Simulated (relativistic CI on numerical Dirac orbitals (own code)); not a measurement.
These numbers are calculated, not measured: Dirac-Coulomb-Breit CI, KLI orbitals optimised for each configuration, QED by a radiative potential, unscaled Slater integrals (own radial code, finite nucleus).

Configurations in the expansion (outside the closed core [Ar] 3d10): 4s²4p⁶4d, 4s²4p⁶4f, 4s²4p⁵4d², 4s²4p⁵4d4f, 4s4p⁶4d², 4s4p⁶4d4f, 4s²4p⁶5s, 4s²4p⁶5p, 4s²4p⁵4d5s, 4s²4p⁶5d, 4s²4p⁶5f, 4s²4p⁶5g, 4s²4p⁵4d5p, 4s4p⁶4f5s, 4p⁶4d²4f, 4s²4p⁶6s, 4s²4p⁵4d5d, 4p⁶4d³, 4p⁵4d⁴, 4p⁵4d³4f, 4p⁶4d4f², 4p⁶4f³, 4p⁵4d²4f², 4p⁵4d4f³, 4p⁶4f²5s, 4s4p⁶4f², 4s4p⁵4f³, 4s4p⁶4f5p, 4s4p⁵4f²5p, 4p⁶4f²5p. Double excitations out of closed p, d and f shells are left out; levels of such configurations are missing from the list, as are those of other unlisted configurations, and high levels can miss mixing partners. These lack a partner that the ground configuration has and come out too high: 4s²4p⁵4d5s, 4s²4p⁵4d5p, 4s²4p⁵4d5d, 4s²4p⁶5d, 4s²4p⁶5f.

At this charge energies of transitions that change n are usually good to better than 1 %, and those within a shell (Δn = 0) to a few per cent.

Outline of the computed level scheme of Fl LXXVIII. Lowest level of each configuration: 4s²4p⁶4d ²D3/2 at 0.000 eV; 4s²4p⁵4d² ⁴D°3/2 at 309.055 eV; 4s²4p⁶4f ²F°5/2 at 572.759 eV; 4s²4p⁵4d4f ⁴G5/2 at 834.789 eV.

Some strong electric-dipole decays among the lowest 45 levels: 4s²4p⁶4f ²F°5/2 → 4s²4p⁶4d ²D3/2 (9.5e+12 s⁻¹); 4s²4p⁵4d² ²D°5/2 → 4s²4p⁶4d ²D5/2 (8.3e+12 s⁻¹); 4s²4p⁵4d² ²P°1/2 → 4s²4p⁶4d ²D3/2 (7.0e+12 s⁻¹); 4s²4p⁵4d² ²P°3/2 → 4s²4p⁶4d ²D5/2 (6.2e+12 s⁻¹); 4s²4p⁵4d² ²D°3/2 → 4s²4p⁶4d ²D3/2 (6.2e+12 s⁻¹); 4s²4p⁵4d4f ²H9/2 → 4s²4p⁵4d² ²G°7/2 (4.1e+12 s⁻¹); 4s²4p⁵4d² ²F°7/2 → 4s²4p⁶4d ²D5/2 (3.6e+12 s⁻¹); 4s²4p⁵4d4f ⁴G7/2 → 4s²4p⁵4d² ⁴F°5/2 (3.2e+12 s⁻¹).

LS names give the leading component of a level, which can be under half, so a name can repeat, a term be missing and a line seem to break the LS rules.

Run time: the calculation behind this took 13 s of wall time on one thread of Arm Neoverse V2. The host was shared with other jobs.
